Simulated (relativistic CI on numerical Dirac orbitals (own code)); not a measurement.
# Md²⁺: computed level list

Calculated at this level of theory: Dirac-Coulomb-Breit CI, KLI orbitals optimised for each configuration, model QED (radiative potential, 1s self-energy scaled to tabulated hydrogen-like ionisation energies), valence Slater integrals scaled by 0.85, P86 correlation energy added to each configuration (own radial code, finite nucleus).

CI space (outside the closed core [Xe] 4f14 5d10 6s2): 5f¹³6p⁶, 5f¹²6p⁶7s, 5f¹²6p⁶6d, 5f¹²6p⁶7p, 5f¹¹6p⁶7s², 5f¹¹6p⁶6d7s, 5f¹²6p⁶8s, 5f¹²6p⁶6f, 5f¹³6p⁵6d, 5f¹²6p⁶7d, 5f¹²6p⁶8p, 5f¹¹6p⁶7s7p, 5f¹²6p⁶8d, 5f¹²6p⁶7f, 5f¹²6p⁶5g, 5f¹²6p⁶8f. Levels of other configurations are missing.

The lowest level is 5f¹³6p⁶ ²F°7/2, with 100 % of that term; Hund's rules for 5f¹³6p⁶ give ²F° with J = 7/2, in agreement.

| No. | Configuration | Term | J | E (cm⁻¹) | % | Next component (%) | Landé g |
| --- | --- | --- | --- | --- | --- | --- | --- |
| 1 | 5f¹³6p⁶ | ²F° | 7/2 | 0.0 | 100 |  | 1.142 |
| 2 | 5f¹³6p⁶ | ²F° | 5/2 | 15674.9 | 99 |  | 0.856 |
| 3 | 5f¹²(3H)7s | ⁴H | 13/2 | 24678.4 | 95 | 3 ²I | 1.226 |
| 4 | 5f¹²(3H)7s | ²H | 11/2 | 25829.2 | 64 | 31 ⁴H | 1.098 |
| 5 | 5f¹²(3F)7s | ⁴F | 9/2 | 28087.2 | 52 | 26 ²G | 1.256 |
| 6 | 5f¹²(3F)7s | ²F | 7/2 | 29222.4 | 41 | 35 ²G | 1.043 |
| 7 | 5f¹²(3H)6d | ⁴F | 9/2 | 31332.6 | 65 | 11 ⁴G | 1.277 |
| 8 | 5f¹²(3H)6d | ²K | 15/2 | 34873.4 | 53 | 38 ⁴K | 1.078 |
| 9 | 5f¹²(3H)6d | ⁴G | 11/2 | 35343.1 | 74 | 17 ⁴H | 1.228 |
| 10 | 5f¹²(3F)6d | ⁴F | 7/2 | 35675.5 | 39 | 28 ²F | 1.182 |
| 11 | 5f¹²(3H)6d | ⁴K | 17/2 | 37169.4 | 97 | 3 ²L | 1.172 |
| 12 | 5f¹²6p⁶6d | ²F | 5/2 | 37456.7 | 20 | 19 ²D | 1.198 |
| 13 | 5f¹²(3H)6d | ⁴H | 13/2 | 38408.6 | 43 | 29 ⁴I | 1.146 |
| 14 | 5f¹²(1D)7s | ²D | 3/2 | 38736.5 | 43 | 35 ⁴F | 0.749 |
| 15 | 5f¹²(3F)6d | ²G | 9/2 | 38965.5 | 23 | 23 ²H | 1.098 |
| 16 | 5f¹²(1D)7s | ²D | 5/2 | 39170.2 | 30 | 19 5f¹²6p⁶6d ²F | 1.116 |
| 17 | 5f¹²(3F)6d | ²H | 11/2 | 39412.9 | 32 | 25 ²I | 1.082 |
| 18 | 5f¹²(3H)7s | ⁴H | 11/2 | 40458.2 | 66 | 29 ²H | 1.120 |
| 19 | 5f¹²(3H)7s | ⁴H | 9/2 | 40513.3 | 60 | 23 ²H | 0.987 |
| 20 | 5f¹²(3H)6d | ²F | 7/2 | 40909.0 | 36 | 28 ⁴F | 1.092 |
| 21 | 5f¹²(3H)6d | ⁴I | 15/2 | 41174.4 | 84 | 15 ²K | 1.179 |
| 22 | 5f¹²(3H)6d | ²I | 13/2 | 41457.6 | 43 | 39 ⁴H | 1.130 |
| 23 | 5f¹²(3F)6d | ⁴G | 11/2 | 42186.1 | 42 | 42 ²H | 1.161 |
| 24 | 5f¹²(3H)6d | ²G | 9/2 | 42649.6 | 31 | 26 ⁴F | 1.152 |
| 25 | 5f¹²(1G)6d | ²D | 3/2 | 43379.8 | 55 | 15 ⁴D | 0.911 |
| 26 | 5f¹²(3H)6d | ²H | 11/2 | 43744.1 | 44 | 22 ²I | 1.062 |
| 27 | 5f¹²(3F)6d | ²G | 9/2 | 43882.4 | 28 | 14 ²H | 1.100 |
| 28 | 5f¹²(3F)6d | ⁴P | 5/2 | 44342.4 | 28 | 21 ²D | 1.195 |
| 29 | 5f¹²(3F)6d | ⁴D | 7/2 | 44395.1 | 21 | 16 ²F | 1.170 |
| 30 | 5f¹²(3F)7s | ⁴F | 7/2 | 44636.4 | 36 | 26 ⁴H | 1.001 |
| 31 | 5f¹²(3F)7s | ⁴F | 9/2 | 44910.4 | 24 | 20 ²G | 1.136 |
| 32 | 5f¹²(3F)7s | ⁴F | 5/2 | 45362.3 | 55 | 37 ²F | 0.969 |
| 33 | 5f¹²(3F)7s | ²F | 7/2 | 45704.2 | 32 | 25 ⁴F | 1.124 |
| 34 | 5f¹²(3H)6d | ⁴H | 13/2 | 45751.9 | 59 | 34 ²I | 1.159 |
| 35 | 5f¹²(3F)6d | ⁴G | 5/2 | 48714.2 | 33 | 28 ²F | 0.872 |
| 36 | 5f¹²(1D)6d | ²D | 3/2 | 48822.0 | 39 | 23 ⁴F | 0.871 |
| 37 | 5f¹²(3H)6d | ²F | 7/2 | 49282.6 | 28 | 20 ²G | 1.047 |
| 38 | 5f¹²(3H)6d | ⁴K | 13/2 | 49899.0 | 62 | 23 ²K | 0.974 |
| 39 | 5f¹²(3H)6d | ⁴F | 5/2 | 50210.3 | 41 | 19 ²F | 1.003 |
| 40 | 5f¹²6p⁶6d | ²G | 7/2 | 51827.5 | 26 | 22 ²F | 1.005 |
| 41 | 5f¹²(3F)6d | ⁴D | 5/2 | 52348.5 | 41 | 24 ²D | 1.135 |
| 42 | 5f¹²(1D)6d | ²S | 1/2 | 52391.2 | 22 | 22 ⁴P | 1.793 |
| 43 | 5f¹²(3H)6d | ²G | 9/2 | 52540.0 | 40 | 40 ⁴H | 1.046 |
| 44 | 5f¹²(3H)6d | ⁴I | 11/2 | 53294.6 | 39 | 27 ²H | 0.993 |
| 45 | 5f¹²(1D)6d | ²F | 7/2 | 53343.6 | 32 | 20 ²G | 1.022 |
| 46 | 5f¹²(3H)6d | ⁴K | 15/2 | 53407.7 | 61 | 31 ²K | 1.090 |
| 47 | 5f¹²(3F)6d | ⁴D | 3/2 | 53479.9 | 46 | 37 ⁴F | 0.894 |
| 48 | 5f¹²(3H)6d | ⁴G | 7/2 | 54035.9 | 34 | 18 ²F | 1.079 |
| 49 | 5f¹²(1D)6d | ²G | 9/2 | 54752.9 | 32 | 24 ⁴G | 1.087 |
| 50 | 5f¹²(1D)6d | ²P | 1/2 | 54795.3 | 38 | 35 ⁴D | 0.861 |
| 51 | 5f¹²(3F)6d | ²H | 11/2 | 54932.4 | 30 | 27 ²I | 0.975 |
| 52 | 5f¹²(3P)7s | ⁴P | 5/2 | 54949.1 | 44 | 18 ²F | 1.278 |
| 53 | 5f¹²(3P)7s | ²P | 3/2 | 55438.1 | 34 | 31 ⁴F | 1.002 |
| 54 | 5f¹²(3F)6d | ⁴G | 7/2 | 55532.9 | 48 | 17 ⁴F | 1.052 |
| 55 | 5f¹²(3H)6d | ²H | 9/2 | 55543.3 | 46 | 21 ²G | 1.009 |
| 56 | 5f¹²(3F)6d | ²H | 9/2 | 56394.9 | 30 | 27 ²G | 1.008 |
| 57 | 5f¹²(3H)6d | ⁴F | 5/2 | 56483.4 | 56 | 31 ²F | 0.978 |
| 58 | 5f¹²(3H)6d | ⁴H | 11/2 | 56704.6 | 49 | 13 ⁴I | 1.088 |
| 59 | 5f¹²(1D)6d | ²P | 3/2 | 56723.3 | 42 | 32 ⁴P | 1.356 |
| 60 | 5f¹²(3H)6d | ⁴I | 13/2 | 56971.2 | 59 | 28 ²I | 1.101 |
| 61 | 5f¹²(3F)6d | ⁴H | 13/2 | 58280.6 | 32 | 23 ²K | 1.086 |
| 62 | 5f¹²6p⁶6d | ⁴H | 9/2 | 58483.7 | 29 | 25 ⁴G | 1.121 |
| 63 | 5f¹²(3H)7s | ⁴H | 7/2 | 58539.0 | 40 | 26 ²G | 0.835 |
| 64 | 5f¹²(1G)6d | ²H | 11/2 | 59041.0 | 34 | 27 ⁴G | 1.072 |
| 65 | 5f¹²(3F)6d | ⁴P | 5/2 | 59141.1 | 31 | 21 ²D | 1.213 |
| 66 | 5f¹²(3P)6d | ⁴D | 1/2 | 59147.9 | 53 | 28 ²P | 0.610 |
| 67 | 5f¹²(3F)6d | ²P | 3/2 | 59280.7 | 21 | 21 5f¹²6p⁶7s ⁴P | 1.214 |
| 68 | 5f¹²(3H)7s | ²H | 9/2 | 59344.0 | 35 | 30 ²G | 1.011 |
| 69 | 5f¹²(1I)7s | ²I | 11/2 | 59819.3 | 90 | 4 5f¹²6p⁶6d ²I | 0.930 |
| 70 | 5f¹²(1I)7s | ²I | 13/2 | 59935.5 | 75 | 7 5f¹²6p⁶6d ²K | 1.077 |

Energies count from the lowest computed level; ° marks odd parity. Percentages are summed over parent terms; the parents shown are those of the largest component, closed shells are left out there.

The mean weight of the leading LS term, summed over parents, in these 70 levels is 46 %, and that of the leading jj configuration (from the same eigenvectors) 71 %, so jj coupling describes them better and the LS labels are nominal.

Correlation outside the listed configurations is missing or only estimated: errors of thousands of cm⁻¹ between configurations and terms are usual at this charge. Rates and lifetimes follow the computed energies and can be off by large factors. The fine structure of a lone outer electron comes out too small, for d and f at times inverted, and misplaced configurations move strength between like terms.

LS names give the leading component of a level, which can be under half, so a name can repeat, a term be missing and a line seem to break the LS rules.

Run time: the run behind this took 3.8 s of wall time on one thread (processor not recorded).
